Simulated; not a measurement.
All-electron atom: neutral meitnerium in [Rn] 5f14 6d6 7s2 7p1 (a chosen configuration; the ground configuration is not known). Method: non-relativistic Kohn-Sham, TPSS, spin-polarised, spherical densities, point nucleus; open shells are filled with parallel spins first (spin-orbit coupling, left out, can overturn this in heavy ions); meta-GGA in the generalised Kohn-Sham scheme; relativity is left out, which matters for an element this heavy; computed with a radial shooting solver on a logarithmic mesh with Libxc functionals.

Local quantities along the radius. ELF = 1/(1 + alpha^2) is the electron localisation function; alpha = (tau - tau_W)/tau_unif compares the Pauli kinetic energy density with that of the uniform gas (summed over spins); s = |grad rho|/(2 (3 pi^2)^(1/3) rho^(4/3)) is the reduced gradient; r v_xc is r times the local exchange-correlation potential of spin up (hartree bohr, multiplicative part alone); -r V(r) is the screened charge that the Kohn-Sham potential of spin up presents (atomic units).

r (bohr)	ELF	alpha	s	r v_xc	-r V(r)
0.0006412	0.999	0.02514	0.3768	-0.2079	108.7
0.0008972	0.999	0.02710	0.3838	-0.2242	108.5
0.001246	0.999	0.03001	0.3934	-0.2454	108.2
0.001729	0.999	0.03460	0.4072	-0.2732	107.8
0.002419	0.998	0.04241	0.4273	-0.3097	107.3
0.003359	0.997	0.05598	0.4557	-0.3540	106.6
0.0047	0.993	0.08314	0.4977	-0.4084	105.6
0.006524	0.980	0.1414	0.5554	-0.4688	104.3
0.009057	0.925	0.2856	0.6275	-0.5303	102.6
0.01267	0.689	0.6716	0.6745	-0.5653	100.2
0.01759	0.372	1.298	0.5578	-0.5341	97.15
0.02442	0.406	1.209	0.3095	-0.6572	93.37
0.03418	0.663	0.7127	0.2832	-0.8772	88.52
0.04744	0.643	0.7452	0.3951	-0.9435	82.54
0.06586	0.402	1.220	0.3469	-0.9413	75.37
0.09216	0.562	0.8820	0.2203	-1.178	67.03
0.1279	0.602	0.8136	0.3643	-1.283	57.87
0.179	0.373	1.298	0.2421	-1.267	47.84
0.2485	0.694	0.6642	0.2694	-1.633	38.29
0.345	0.415	1.188	0.5574	-1.284	29.07
0.4828	0.489	1.023	0.1492	-1.430	20.88
0.6702	0.670	0.7023	0.4158	-1.596	13.98
0.9303	0.355	1.349	0.5360	-1.275	8.753
1.302	0.598	0.8199	0.5014	-1.435	5.488
1.807	0.513	0.9743	0.8055	-1.210	3.244
2.509	0.274	1.629	0.9283	-0.9906	1.938
3.511	0.483	1.035	1.008	-0.9169	1.260
4.873	0.565	0.8776	1.762	-0.6952	0.7787
6.819	0.191	2.058	3.715	-0.4334	0.4448
9.467	0.016	7.838	9.461	-0.3428	0.3437
13.14	0.000	53.49	34.41	-0.1444	0.1444

On this mesh the ELF has minima near r = 0.021, 0.066, 0.18, 0.41, 0.93, 2.5 bohr, which separate the shells, and maxima near 0.040 (0.70), 0.11 (0.65), 0.25 (0.69), 0.57 (0.70), 1.5 (0.63), 4.2 (0.59).

Cost: the calculation behind this took 0.27 s of wall time on one thread (processor not recorded).
